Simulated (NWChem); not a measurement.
Species: bifluoride (HF2 anion); SMILES of its parts F.[F-]

```xyz
3

F      0.0000     0.0000    -1.1503
H      0.0000     0.0000     0.0000
F      0.0000     0.0000     1.1503
```
Atoms are numbered in this order, from 1.

All runs: NWChem. Pople sets run with spherical d functions. Sets without diffuse functions describe the anion's extra electron poorly. All runs use the structure optimised with B3LYP/def2-SVPD. Static field.

```tsv
level	basis functions	isotropic polarisability (bohr³)	anisotropy (bohr³)
B3LYP/6-31G*	30	5.8	5.8
B3LYP/6-31+G*	38	10.9	6.3
B3LYP/def2-SVP	33	5.2	5.9
B3LYP/def2-SVPD	54	15.3	6.3
B3LYP/def2-TZVP	68	8.2	6.4
B3LYP/aug-cc-pVDZ	55	14.6	8.3
B3LYP/Sadlej pVTZ	57	17.1	5.8
B3LYP/d-aug-cc-pVDZ	77	17.9	5.8
B3LYP/def2-TZVPD	89	16.5	6.4
B3LYP/aug-cc-pVTZ	115	16.0	7.4
```
